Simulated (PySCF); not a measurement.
C3H7, charge +1, singlet, geometry from GFN2-xTB (a state made from the parent by changing its charge). Base run: B3LYP/6-31G** run with PySCF.

PySCF was given this input:
```python
from pyscf import gto, scf, dft

mol = gto.Mole()
mol.atom = '''
    C     1.24701992    0.22197963    0.19072894
    C     0.03215475   -0.27921982   -0.35640899
    C    -1.27506950    0.02159251    0.12017772
    H     1.91425546   -0.61745011    0.44033137
    H     1.12260656    0.88662236    1.04259355
    H     1.83835994    0.70493350   -0.60250462
    H     0.10928443   -0.94898519   -1.21132822
    H    -1.81431902   -0.91369587    0.33603075
    H    -1.89021454    0.40868774   -0.70680523
    H    -1.30460378    0.69377365    0.97469641
'''
mol.basis = '6-31g**'
mol.charge = 1
mol.verbose = 5
mol.build()

mf = dft.RKS(mol)
mf.xc = 'b3lyp'
mf.kernel()
```

All variants below ran on the same shared machine, one core each. Differences are taken from exact integrals (base: -118.219050 Eh). The cheapest run took roughly 5 core-seconds.

```csv
setting,fitting functions,"cost, times the cheapest (rough)",difference in total energy (µEh)
auxbasis = def2-tzvp-ri,333,1,-172
auxbasis = cc-pvqz-jkfit,675,1,-17
auxbasis = def2-svp-ri,242,1,-3714
auxbasis = cc-pvtz-jkfit,447,1,-45
auxbasis = def2-universal-jkfit,351,1,-65
auxbasis = def2-universal-jfit,224,1,-90
auxbasis = even-tempered beta=2.0,528,1,0
base,-,1,reference
only_dfj = on; auxbasis = def2-universal-jfit,224,2,-221
"exchange = seminumerical (SGX) (with mf = sgx.sgx_fit(mf, auxbasis='def2-universal-jfit'); with mf.with_df.dfj = True)",224,9,-221
```

Errors of the fitted Coulomb and exchange terms can cancel in the total.

Times come from a shared machine, hold the start-up and are rough.
